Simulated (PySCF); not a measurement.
C5H10N2Si.
Numbering: `[NH2:1][CH2:2][c:3]1[cH:4][cH:5][n:6]([SiH3:7])[cH:8]1`

Cartesian coordinates in Å at the GFN2-xTB level; atoms count from 1:
```xyz
18
C5H10N2Si angstrom
N     -3.0397    0.5423   -0.6599
C     -2.2455   -0.1261    0.3695
C     -0.8063   -0.3131   -0.0062
C     -0.2732   -1.3731   -0.7900
C      1.0524   -1.1205   -0.9564
N      1.3814    0.0491   -0.3232
Si     2.9881    0.7262   -0.2134
C      0.2335    0.5322    0.2510
H     -2.6431    1.4569   -0.8544
H     -2.9951    0.0070   -1.5219
H     -2.3188    0.4749    1.2801
H     -2.7106   -1.0981    0.5570
H     -0.8199   -2.2145   -1.1703
H      1.8011   -1.6804   -1.4820
H      2.8082    2.0632    0.3427
H      3.7952   -0.1255    0.6619
H      3.5348    0.7572   -1.5696
H      0.2488    1.4486    0.8084
```

NICS is the negative of the GIAO shielding at a point without a nucleus: at the ring centre (0) and 1 Å above and below it (1); zz is the component along the ring normal. Level: GIAO PBE0/pcSseg-1 (PySCF, non-relativistic, gas phase) on the GFN2-xTB geometry, one conformer.

Ring bond lengths (Å), with Mayer bond orders in brackets: C3–C4 1.422 (1.32), C4–C5 1.360 (1.55), C5–N6 1.370 (1.12), N6–C8 1.371 (1.09), C8–C3 1.364 (1.53).

Problem. What do the NICS probes read (ppm)?

Solution. 
```json
{"ring": "C3–C4–C5–N6–C8", "type": "5-membered ring with N; formal bonds all aromatic", "NICS(0)": "-12.5", "NICS(1), two faces": "-10.6 / -10.8", "NICS(1)zz, two faces": "-27.7 / -28.3", "rms pucker (Å)": "0.00", "centre to ring atoms, mean (Å)": "1.17"}
```

Problem. What do they say, and how far can they be read as aromaticity?

Solution. 
- C3–C4–C5–N6–C8: mean NICS(1)zz -28.0 ppm, shielded. The ring is flat and has no four-coordinate atom; by the NICS criterion it is aromatic.

Problem. What does the geometric index give? HOMA takes Krygowski's 1993 parameters.

Solution. 
- C3–C4–C5–N6–C8: HOMA 0.82; the largest term is that of C3–C4, α(R − Ropt)² = 0.30. The geometric and the magnetic index point the same way.

Cost: the PBE0/pcSseg-1 NMR shielding run behind this (18 atoms in its input) needed 28 s of wall time on one thread of Arm Neoverse V2, with a peak memory of 0.85 GiB. The host was shared, so the time is rough.
